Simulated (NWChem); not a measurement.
```json
[
 {"": "A", "SMILES": "[OH][Nb]([F])(=[S])[OH]", "formula": "NbH2SO2F", "geometry optimised at": "PBE0/def2-SVP"},
 {"": "B", "SMILES": "C=C(I)I", "formula": "C2H2I2", "geometry optimised at": "PBE0/def2-SVP"},
 {"": "C", "SMILES": "C/C=C\\C", "formula": "C4H8", "geometry optimised at": "B3LYP/6-31G* (spherical d)"},
 {"": "D", "SMILES": "C[O][Ge][SH]", "formula": "CH4GeOS, singlet", "geometry optimised at": "PBE-D3(BJ)/def2-SVP"}
]
```

### Question
Rank by dipole moment, lowest first, as NWChem gives it at M05-2X/def2-SVP; def2 core potentials past Kr. Flexible species stand in one conformer each, which need not be the lowest.

### Answer
C (0.23 D), B (1.27 D), D (2.20 D), A (2.54 D)
